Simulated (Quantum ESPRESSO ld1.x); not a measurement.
All-electron atom: Ac2.2+ in [Ar] 3d10 4s2 4p(1/2: 2, 3/2: 3.8) 4d10 4f14 5s2 5p6 5d10 6s2 6p6 7s1 (fractional occupations, a model configuration). Method: Dirac Kohn-Sham, PW91, spin-unpolarised, spherical densities, point nucleus; computed with ld1.x of Quantum ESPRESSO 7.5.

Normalised radial functions P(r) = r R(r) (large component), r in bohr:

| r | 5p1/2 | 6p3/2 | 7s1/2 |
|---|---|---|---|
| 0.001235 | 0.0255 | 0.0015 | 0.0285 |
| 0.001449 | 0.0298 | 0.0021 | 0.0314 |
| 0.001701 | 0.0348 | 0.0027 | 0.0345 |
| 0.00198 | 0.0405 | 0.0036 | 0.0375 |
| 0.002324 | 0.0477 | 0.0048 | 0.0407 |
| 0.002727 | 0.0563 | 0.0064 | 0.0438 |
| 0.003174 | 0.0661 | 0.0084 | 0.0465 |
| 0.003725 | 0.0785 | 0.0110 | 0.0491 |
| 0.004337 | 0.0925 | 0.0143 | 0.0509 |
| 0.005089 | 0.1099 | 0.0187 | 0.0520 |
| 0.005972 | 0.1306 | 0.0243 | 0.0519 |
| 0.006953 | 0.1536 | 0.0309 | 0.0503 |
| 0.008159 | 0.1815 | 0.0396 | 0.0467 |
| 0.009575 | 0.2132 | 0.0501 | 0.0407 |
| 0.01115 | 0.2463 | 0.0620 | 0.0325 |
| 0.01308 | 0.2835 | 0.0764 | 0.0209 |
| 0.01535 | 0.3211 | 0.0925 | 0.0063 |
| 0.01787 | 0.3544 | 0.1088 | -0.0100 |
| 0.02097 | 0.3823 | 0.1257 | -0.0288 |
| 0.02461 | 0.3970 | 0.1404 | -0.0478 |
| 0.02865 | 0.3917 | 0.1498 | -0.0637 |
| 0.03362 | 0.3578 | 0.1515 | -0.0754 |
| 0.03945 | 0.2870 | 0.1409 | -0.0785 |
| 0.04593 | 0.1813 | 0.1161 | -0.0705 |
| 0.0539 | 0.0310 | 0.0723 | -0.0486 |
| 0.06325 | -0.1483 | 0.0110 | -0.0137 |
| 0.07363 | -0.3232 | -0.0583 | 0.0278 |
| 0.08641 | -0.4763 | -0.1318 | 0.0715 |
| 0.1006 | -0.5513 | -0.1869 | 0.1021 |
| 0.1181 | -0.5144 | -0.2100 | 0.1100 |
| 0.1385 | -0.3357 | -0.1808 | 0.0838 |
| 0.1613 | -0.0479 | -0.0990 | 0.0277 |
| 0.1893 | 0.3173 | 0.0312 | -0.0506 |
| 0.2221 | 0.6394 | 0.1727 | -0.1220 |
| 0.2586 | 0.7933 | 0.2719 | -0.1543 |
| 0.3034 | 0.7075 | 0.2926 | -0.1286 |
| 0.3561 | 0.3534 | 0.2023 | -0.0411 |
| 0.4145 | -0.1580 | 0.0267 | 0.0740 |
| 0.4864 | -0.7335 | -0.1984 | 0.1814 |
| 0.5708 | -1.1817 | -0.3831 | 0.2238 |
| 0.6646 | -1.3819 | -0.4488 | 0.1758 |
| 0.7799 | -1.3308 | -0.3604 | 0.0395 |
| 0.9152 | -1.0783 | -0.1223 | -0.1384 |
| 1.065 | -0.7605 | 0.1842 | -0.2825 |
| 1.25 | -0.4503 | 0.5045 | -0.3466 |
| 1.467 | -0.2257 | 0.7409 | -0.2873 |
| 1.708 | -0.0991 | 0.8419 | -0.1226 |
| 2.004 | -0.0343 | 0.8119 | 0.1210 |
| 2.333 | -0.0102 | 0.6840 | 0.3577 |
| 2.738 | -0.0022 | 0.4987 | 0.5475 |
| 3.214 | -0.0004 | 0.3161 | 0.6329 |
| 3.741 | 0.0000 | 0.1786 | 0.6086 |
| 4.39 | 0.0000 | 0.0832 | 0.4959 |
| 5.152 | 0.0000 | 0.0320 | 0.3439 |
| 5.998 | 0.0000 | 0.0107 | 0.2104 |
| 7.038 | 0.0000 | 0.0026 | 0.1035 |
| 8.259 | 0.0000 | 0.0005 | 0.0393 |
| 9.615 | 0.0000 | 0.0001 | 0.0124 |
| 11.28 | 0.0000 | 0.0000 | 0.0028 |

5p1/2: eigenvalue -225.39 eV, 3 radial nodes at r = 0.0555, 0.165, 0.397 bohr, <r> = 0.746 bohr, 90 % of the charge inside 1.06 bohr. 6p3/2: eigenvalue -34.428 eV, 4 radial nodes at r = 0.0649, 0.183, 0.423, 0.975 bohr, <r> = 1.98 bohr, 90 % of the charge inside 2.84 bohr. 7s1/2: eigenvalue -16.179 eV, 6 radial nodes at r = 0.0163, 0.0666, 0.171, 0.377, 0.809, 1.86 bohr, <r> = 3.62 bohr, 90 % of the charge inside 5.12 bohr.

Time and hardware: the calculation behind this took 0.93 s of wall time on one thread (processor not recorded).
